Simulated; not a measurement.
Ga(S2COMe)3 (C₆H₉GaO₃S₆), relaxed as a singlet with RKS r2SCAN-D4/def2-SVP, starting from the GFN2-xTB geometry. Force threshold 0.03 eV/Å.

Start:

```xyz
25

Ga   -0.0302   -0.4136   -0.4027
S    -0.9048    0.2177   -2.6330
C    -1.9475    1.1731   -1.7026
O    -2.8191    1.8777   -2.3761
C    -3.7281    2.7079   -1.6735
S    -1.8701    1.2238   -0.0094
H    -4.3360    3.1927   -2.4337
H    -4.3533    2.1104   -1.0056
H    -3.1878    3.4507   -1.0817
S     2.0088   -1.5909   -1.1651
C     2.6897   -0.0512   -0.9856
O     3.9559    0.0460   -1.2971
C     4.6034    1.3012   -1.1764
S     1.7970    1.2814   -0.4358
H     5.6326    1.1355   -1.4859
H     4.1237    2.0421   -1.8206
H     4.5647    1.6533   -0.1428
S    -1.4619   -2.3984   -0.0288
C    -0.8441   -2.2648    1.5418
O    -1.2666   -3.1636    2.3924
C    -0.8009   -3.1227    3.7305
S     0.2457   -1.0462    1.9919
H    -1.2905   -3.9490    4.2408
H     0.2850   -3.2421    3.7609
H    -1.0655   -2.1710    4.1982
```

| step | energy (eV) | largest force component (eV/Å) | SCF passes |
| --- | --- | --- | --- |
| 1 | -129856.3988 | 0.630 | 23 |
| 2 | -129856.4898 | 0.230 | 21 |
| 3 (rejected) | -129856.4678 | 0.559 | 20 |
| 4 | -129856.5025 | 0.040 | 22 |
| 5 | -129856.5030 | 0.005 | 23 |

Force components are those of the run's own axes.

End:

```csv
atom,x (Å),y (Å),z (Å)
Ga1,-0.040,-0.443,-0.443
S2,-0.915,0.157,-2.619
C3,-1.949,1.156,-1.699
O4,-2.829,1.873,-2.377
C5,-3.734,2.723,-1.669
S6,-1.831,1.209,0.003
H7,-4.353,3.201,-2.437
H8,-4.356,2.128,-0.982
H9,-3.177,3.477,-1.093
S10,1.951,-1.591,-1.205
C11,2.666,-0.055,-0.993
O12,3.950,0.040,-1.293
C13,4.610,1.301,-1.154
S14,1.751,1.267,-0.423
H15,5.647,1.128,-1.464
H16,4.132,2.054,-1.799
H17,4.568,1.639,-0.108
S18,-1.419,-2.398,-0.072
C19,-0.829,-2.257,1.523
O20,-1.251,-3.165,2.387
C21,-0.790,-3.113,3.739
S22,0.247,-1.003,1.953
H23,-1.273,-3.955,4.248
H24,0.305,-3.215,3.772
H25,-1.081,-2.159,4.204
```

By distances, no bond broke or formed. The bond that changes most is Ga1–S2, from 2.48 to 2.42 Å (atoms count from 1).

No frequencies were taken in this run, so the end may be a saddle point.

It took 15 s on 2 threads of AMD EPYC 7R13 on a shared host and a share (18 GiB) of an NVIDIA H100 80GB HBM3.
